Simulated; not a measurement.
Reactions of C2H5ClF2Si (`CC[Si](F)(F)Cl`).

Isolated molecules relaxed with PBE0-D4/def2-TZVP; ΔE leaves out vibrations. CCSD(T)/CBS is the MP2 limit (def2-TZVPP, def2-QZVPP) plus CCSD(T) − MP2 in def2-TZVPP, frozen cores. This one scheme is used for every species. def2 core potentials past Kr. For Ge, Se, Sn outer-core shells are correlated without core-valence functions, which leaves a few kJ/mol of doubt a bond. Scalar relativity is left out up to krypton. Each species was taken in one conformer, which may not be the lowest.

**Question.** Order these by ΔE at CCSD(T)/CBS, lowest first. (An estimate is asked.)
A. `CC[Si](F)(F)Cl` + `C[S][GeH2][Cl]` → `F[Si](F)(Cl)[S][GeH2][Cl]` + `CCC`
B. `CC[Si](F)(F)Cl` + `[GeH3][SeH]` → `F[Si](F)(Cl)[GeH3]` + `CC[SeH]`
C. `CC[Si](F)(F)Cl` + `CS[S][SnH3]` → `CS[Si](F)(F)Cl` + `CC[S][SnH3]`
D. `CC[Si](F)(F)Cl` + `[CH3][GeH3]` → `F[SiH](F)Cl` + `C[CH2][GeH2][CH3]`
E. `CC[Si](F)(F)Cl` + `O[SiH2][AlH2]` → `CO[SiH2][AlH2]` + `C[Si](F)(F)Cl`
F. `CC[Si](F)(F)Cl` + `N[Si]Cl` → `F[Si](F)(Cl)Cl` + `CC[Si]N`
G. `CC[Si](F)(F)Cl` + `C=CCl` → `C=C[Si](F)(F)Cl` + `CCCl`

**Answer.** A (-14.4 kcal/mol), C (-5.7 kcal/mol), G (-0.9 kcal/mol), D (+6.0 kcal/mol), E (+10.0 kcal/mol), F (+16.0 kcal/mol), B (+23.3 kcal/mol).

Largest T1 diagnostic: 0.013, for `CS[S][SnH3]`.

Wall times of runs on species here: PBE0-D4/def2-TZVP vibrational analysis (20 runs), 15 s to 4.2 min each. They ran on 2 to 4 threads of various AMD EPYC, Arm Neoverse and Intel Xeon processors (where recorded), plus one NVIDIA H100 GPU for one of the runs. Some shared hosts and GPUs; development build.
